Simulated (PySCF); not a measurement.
All values below come from PySCF with TPSSh-D3(BJ)/def2-TZVP // PBE-D3(BJ)/def2-SVP. Isolated molecules, 0 K electronic values unless said otherwise. One relaxed conformer stands for a flexible species; it need not be the lowest. 

Reference species: [Au(CO)(H)] (neutral, multiplicity 1).

```yaml
LUMO: -2.67 eV
charge on the central atom (Mulliken): 0.12 e
```

Changed species: [Au(CO)(OH)] (L = CO, X = OH; the reference has L = CO, X = H).

Give the shifts of the LUMO and charge on the central atom (Mulliken).

the LUMO goes up by 0.13 eV, to -2.54 eV; the charge on the central atom (Mulliken) rises by 0.24 e, to 0.36 e.
